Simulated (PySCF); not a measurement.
Harmonic spectrum computed at PBE0 in the def2-SVP basis family (core potentials from Rb on, PySCF, no spin–orbit coupling):

```csv
ω (cm⁻¹),"IR (km/mol, summed over degenerate members)",degeneracy
31,0.1,2
82,1.6,1
187,0.0,1
205,89.9,2
```

Q: Which molecule gave it? In each, all ligands are bound to the one heavy central atom.
A. IBr₃ (singlet)
B. TlBr₃ (singlet)
C. AtBr₃ (singlet)
D. SbBr₃ (singlet)

A: C. It has D3h symmetry with At–Br 2.691 Å (×3).

Time and hardware: 4 timed runs behind this (inputs of 4 atoms) needed 27 to 75 s of wall time each, on 4 threads (processor not recorded).
